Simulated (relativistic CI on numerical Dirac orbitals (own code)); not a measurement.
**What each ingredient does to the levels of Cn XL**

Base calculation: Dirac-Coulomb-Breit CI, KLI orbitals optimised for each configuration, model QED (radiative potential, 1s self-energy scaled to tabulated hydrogen-like ionisation energies up to Z = 110 and extrapolated), unscaled Slater integrals.

Configurations in the expansion (outside the closed core [Kr] 4d10 4f14): 5s2 5p6 5d5, 5s2 5p6 5d4 5f, 5s2 5p5 5d6, 5s2 5p6 5d3 5f 6s, 5s2 5p6 5d4 6p, 5s2 5p6 5d3 6s 6p, 5s2 5p6 5d3 6s2, 5s2 5p6 5d2 5f 6s2, 5s2 5p6 5d2 6s2 6p, 5p6 5d7, 5p5 5d8. Double excitations out of closed p, d and f shells are left out; levels of such configurations are missing from the list, as are those of other unlisted configurations, and high levels can miss mixing partners.

Variants: (1) QED terms removed; (2) one mean potential for all configurations. Shifts of the energy above 5s2 5p6 5d5 2D_5/2, in cm⁻¹, for the lowest level and the first level of each name with at least 55 % of one term (blank where a level changes its place among those of its configuration and J or its character, or is not in the variant):

```json
{"Level": "5s2 5p6 5d5 2D_5/2", "Base": "0", "Δ(1)": "0", "Δ(2)": "0"}
{"Level": "5s2 5p6 5d5 2D_3/2", "Base": "403632", "Δ(1)": "-565", "Δ(2)": "-36"}
{"Level": "5s2 5p6 5d5 4G_9/2", "Base": "619523", "Δ(1)": "-1105", "Δ(2)": "-101"}
{"Level": "5s2 5p6 5d5 4D_1/2", "Base": "629801", "Δ(1)": "-1107", "Δ(2)": "-99"}
{"Level": "5s2 5p6 5d5 2I_13/2", "Base": "632757", "Δ(1)": "-1106", "Δ(2)": "-100"}
{"Level": "5s2 5p6 5d5 2G_7/2", "Base": "662249", "Δ(1)": "-1106", "Δ(2)": "-96"}
{"Level": "5s2 5p6 5d5 4F_5/2", "Base": "664364", "Δ(1)": "-1105", "Δ(2)": "-92"}
{"Level": "5s2 5p6 5d5 2P_3/2", "Base": "748395", "Δ(1)": "-1103", "Δ(2)": "-80"}
{"Level": "5s2 5p5 5d6 4H°_13/2", "Base": "1935659", "Δ(1)": "+2820", "Δ(2)": "-2051"}
```

At this charge energies of transitions that change n are usually good to better than 1 %, and those within a shell (Δn = 0) to a few per cent. Terms inside the open d or f shell come out 10 to 20 % too wide with unscaled integrals.

Ionisation energy from the two ground configurations alone: base 1405 eV.

LS names give the leading component of a level, which can be under half, so a name can repeat, a term be missing and a line seem to break the LS rules.

Time and hardware: 3 timed runs behind this took 0.77 to 1.3 s of wall time each, on one thread of Arm Neoverse V2. The hosts were shared with other jobs.
